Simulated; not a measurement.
Reaction (ligand exchange at a B–O bond): `BO[SiH2]C` + `CC(C)N` → `BNC(C)C` + `C[SiH2]O`

Calculated with an electronic-structure code (gas phase, PBE0-D4/def2-TZVP geometries, no zero-point term in ΔE). CCSD(T)/CBS adds triple-zeta CCSD(T) − MP2 to the extrapolated MP2 energy (def2 sets, frozen cores). This one scheme is used for every species. Functionals use def2-TZVPP. One conformer a species, not always the lowest.

CCSD(T)/CBS gives -14.3 kJ/mol.

(1) Another level gave -16.4 kJ/mol. Which?
A. LC-ωPBE/def2-TZVPP
B. PBE/def2-TZVPP
C. BHLYP/def2-TZVPP
D. HF/def2-TZVPP

Largest T1 diagnostic among the species: 0.012.

## Answers

(1) A. LC-ωPBE -16.4, PBE -20.7, BHLYP -8.9, HF/def2-TZVPP 1.6 kJ/mol.

In def2-TZVPP, CCSD(T) changes the Hartree–Fock value by −15.9 kJ/mol (the triples alone add −2.3 kJ/mol) and MP2 changes it by −17.5 kJ/mol. From PBE to PBE0 (25 % exact exchange), in def2-TZVPP and without D4, ΔE moves by +3.1 kJ/mol. At CCSD(T), def2-SVP lies +3.3 kJ/mol from the extrapolated value and def2-TZVPP +0.0 kJ/mol.

CCSD(T)/CBS has its own doubt, a few kJ/mol and more with outer-core shells, so smaller differences from it don't rank the levels.

Wall-clock times of runs on species here (9 to 15 atoms): LC-wPBE/def2-TZVPP single point (4 runs), 1.3 to 3.3 s each; PBE0-D4/def2-TZVP vibrational analysis (4 runs), 63 s to 2.9 min each. They ran on 2 to 4 threads of AMD EPYC 9R45 or Arm Neoverse V2 (where recorded). Some hosts were shared, and the program was a development build.
